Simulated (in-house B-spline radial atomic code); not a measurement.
Atomic self-consistent-field run: the berkelium ion Bk²¹⁺. Level of theory: scalar-relativistic (X2C) BP86, spin-polarised, spherical fractional occupations, Fermi nucleus of rms radius 5.81532 fm; calculated with an all-electron radial atomic-structure program (B-spline basis).

Command:
```bash
python run_scf.py task.json out
```
Settings (nuclear radius in fm, mass in u):
```
Z                97
configuration    [Xe] 4f14 5d8
hamiltonian      x2c
method           b88,p86
spin_polarised   True
nucleus          fermi
rms_radius       5.81532
atomic_mass      247.07031
speed_of_light   137.035999084
```

Output (hartree, bohr):
```
 radial grid: 61 intervals, B-splines of order 8, outer radius 6.682 bohr

 iter        energy (Eh)    residual
    1      -31876.446302    2.71e+00
    2      -31925.448456    1.66e+00
    3      -31942.921083    3.41e-01
    4      -31943.880042    9.73e-02
    5      -31943.924520    4.12e-02
    6      -31943.938138    8.46e-03
    7      -31943.938586    7.34e-05
    8      -31943.938586    4.17e-06
    9      -31943.938586    4.53e-08

 total energy                    -31943.93859
 kinetic                           40383.7806
 electron-nucleus                 -82307.4648
 Hartree                           10502.1073
 exchange-correlation               -522.3617

 orbital      occ     eigenvalue          <r>       <r^2>       <1/r>       r_max
 1s up      1.000     -4847.9695    0.0116227 0.000197474     159.136    0.006251
 1s down    1.000     -4847.9692    0.0116227 0.000197474     159.136    0.006251
 2s up      1.000      -939.0116    0.0517504  0.00325068     38.4229      0.0442
 2s down    1.000      -938.9897      0.05175  0.00325064     38.4235      0.0442
 2p up      3.000      -775.7870    0.0490511  0.00297077     26.6474      0.0376
 2p down    3.000      -775.7681    0.0490505  0.00297072     26.6478      0.0376
 3s up      1.000      -254.1062     0.135693   0.0212449      13.415      0.1264
 3s down    1.000      -254.0969     0.135691   0.0212442     13.4149      0.1264
 3p up      3.000      -209.1281     0.140496   0.0230337     10.3532      0.1296
 3p down    3.000      -209.1179     0.140493   0.0230325     10.3533      0.1296
 3d up      5.000      -170.0353     0.129306    0.019543      9.2608      0.1066
 3d down    5.000      -170.0188     0.129307   0.0195431     9.26062      0.1066
 4s up      1.000       -79.2803     0.293081   0.0971288     5.63378      0.2806
 4s down    1.000       -79.2608     0.293094   0.0971333     5.63293      0.2806
 4p up      3.000       -64.4676     0.316084    0.113599     4.57492      0.3006
 4p down    3.000       -64.4497      0.31607    0.113579     4.57459      0.3006
 4d up      5.000       -49.7361     0.328272     0.12394     4.05096      0.3044
 4d down    5.000       -49.7150     0.328209    0.123877     4.05124      0.3044
 5s up      1.000       -30.5239     0.587966    0.385661     2.55941      0.5696
 5s down    1.000       -30.4391     0.587371     0.38497     2.56419       0.569
 5p up      3.000       -25.5582     0.648977    0.470799     2.14542       0.627
 5p down    3.000       -25.4623     0.648602    0.470383     2.14791      0.6265
 4f up      7.000       -35.0787     0.318694    0.117952     3.70217      0.2608
 4f down    7.000       -35.0566     0.318535    0.117804     3.70329      0.2608
 5d up      5.000       -20.2548     0.720701    0.583737      1.8576      0.6896
 5d down    3.000       -20.1556     0.720872    0.584199     1.85785      0.6892
```

Run time, properties included: 0.4 s on 1 thread of Intel(R) Xeon(R) Platinum 8488C, with other jobs on the host.

One-electron X2C: radii and densities carry no picture-change correction, so inner-shell <1/r> comes out high (for 1s by about 2 % at Z = 33, 5 % at 54, 10 % at 75, 30 % at 118) and <r> low.
